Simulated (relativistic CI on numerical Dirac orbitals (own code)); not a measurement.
# Outline of the computed level scheme of W IV

The calculated numbers come from this model: Dirac-Coulomb-Breit CI, orbitals from a KLI potential per configuration, model QED, valence Slater integrals scaled by 0.85, configuration energies shifted to the measured levels that pair with them (semi-empirical) (own radial code, finite nucleus).

CI space (outside the closed core [Kr] 4d10 5s2): 4f14 5p6 5d3, 4f14 5p6 5d2 6s, 4f14 5p6 5d2 6p, 4f14 5p6 5d 6s2, 4f14 5p6 5d2 5f, 4f14 5p6 5d 6s 6p, 4f14 5p6 5d2 5g, 4f14 5p6 5d2 6d, 4f14 5p6 5d2 7s, 4f14 5p6 5d 5f2, 4f14 5p6 5d2 7p, 4f14 5p6 5d 6p2, 4f14 5p5 5d4, 4f14 5p6 5d2 7d, 4f14 5p6 5d 6s 7s, 4f14 5p6 5d2 6f, 4f14 5p6 5d 5g2, 4f14 5p6 5d 5f 6s, 4f14 5p6 5d2 7f, 4f13 5p6 5d4, 4f12 5p6 5d5, 4f14 5p6 5d 5g 6s, 4f14 5p6 5d 6p 7s, 4f14 5p6 5d 5f 6p, 4f13 5p6 5d3 6s, 4f14 5p4 5d5, 4f14 5p5 5d3 5f, 4f14 5p5 5d3 5g. Levels of other configurations are missing.

The 4 lowest configurations, each with its lowest level: 4f14 5p6 5d3 4F_3/2 at 0.0000 eV; 4f14 5p6 5d2 6s 4F_3/2 at 4.1257 eV; 4f14 5p6 5d2 6p 4G°_5/2 at 10.6943 eV; 4f14 5p6 5d 6s2 2D_3/2 at 10.8454 eV.

Some strong electric-dipole decays among the levels of these configurations up to 12.4 eV: 4f14 5p6 5d2 6p 4D°_1/2 at 12.3161 eV → 4f14 5p6 5d3 4F_3/2 at 0.0000 eV (1.8e+09 s⁻¹); 4f14 5p6 5d2 6p 4F°_3/2 at 11.2595 eV → 4f14 5p6 5d3 4F_3/2 at 0.0000 eV (1.2e+09 s⁻¹); 4f14 5p6 5d2 6p 4F°_5/2 at 12.2457 eV → 4f14 5p6 5d3 4F_5/2 at 0.3952 eV (6.1e+08 s⁻¹); 4f14 5p6 5d2 6p 4F°_5/2 at 11.7659 eV → 4f14 5p6 5d3 4F_5/2 at 0.3952 eV (5.9e+08 s⁻¹); 4f14 5p6 5d2 6p 2D°_3/2 at 12.4024 eV → 4f14 5p6 5d3 4P_1/2 at 1.4121 eV (4.3e+08 s⁻¹); 4f14 5p6 5d2 6p 4G°_9/2 at 12.2779 eV → 4f14 5p6 5d2 6s 4F_9/2 at 5.3135 eV (3.6e+08 s⁻¹); 4f14 5p6 5d2 6p 4F°_5/2 at 11.7659 eV → 4f14 5p6 5d3 4P_3/2 at 1.2270 eV (3.4e+08 s⁻¹); 4f14 5p6 5d2 6p 4G°_9/2 at 12.2779 eV → 4f14 5p6 5d3 4F_9/2 at 1.0755 eV (3.3e+08 s⁻¹).

Rates of lines that change the spin multiplicity live on the mixing of terms, and can be off by orders of magnitude.

Configurations with paired levels, all but the ground configuration, were shifted by the median error of the pairs that the fit used. It passed over far pairs, so a shift can rest on a single level. Where that level is wrongly paired or wrongly tabulated, the shifted configuration takes over the error and still seems to agree. The other configurations borrow a shift and can be off by several thousand cm⁻¹ or more. Rates follow the energies as ν³ (E1, M1) or ν⁵ (E2). Over the whole run, shown here or not, 41 excited levels up to 115423 cm⁻¹ could be paired with measured ones (the extract of the measured tables used here holds 66 up to that energy). Computed and measured energies differ by 1042 cm⁻¹ on average and 23239 at most. Of these pairs 12 are doubtful; for the other 29 the mean difference is 459 cm⁻¹ and the largest 2111. The shifts were fitted to measured levels, so these figures are no test of a prediction. Levels without a partner can miss by more.

The 5 pairs that miss most, in cm⁻¹ above the ground level. Purity is the weight of the leading LS term in the computed level. A pair is called doubtful where the pairing or the tabulated value may be wrong.

| Level | Measured | Computed | Miss | Purity (%) | Paired by | Pairing |
| --- | --- | --- | --- | --- | --- | --- |
| 4f14 5p6 5d3 2D_3/2 | 18519 | 41758 | +23239 | 96 | term and order | doubtful: the name repeats in the configuration |
| 4f14 5p6 5d3 2D_5/2 | 22766 | 21586 | -1181 | 80 | term and order | no doubt found |
| 4f14 5p6 5d3 2D_5/2 | 43287 | 41176 | -2111 | 86 | term and order | no doubt found |
| 4f14 5p6 5d2 6p 4G°_5/2 | 85290 | 86255 | +965 | 64 | term | doubtful: the computed level holds only 64 % of that term |
| 4f14 5p6 5d2 6p 2G°_7/2 | 108872 | 111369 | +2497 | 56 | term and parent | doubtful: the computed level holds only 56 % of that term |

Measured levels: as listed in J. Phys. B 45, 035001 (2012).

LS names give the leading component of a level, which can be under half, so a name can repeat, a term be missing and a line seem to break the LS rules.

Cost: the calculation behind this took 23 s of wall time on one thread of Arm Neoverse V1. The host was shared with other jobs, which can slow a run.
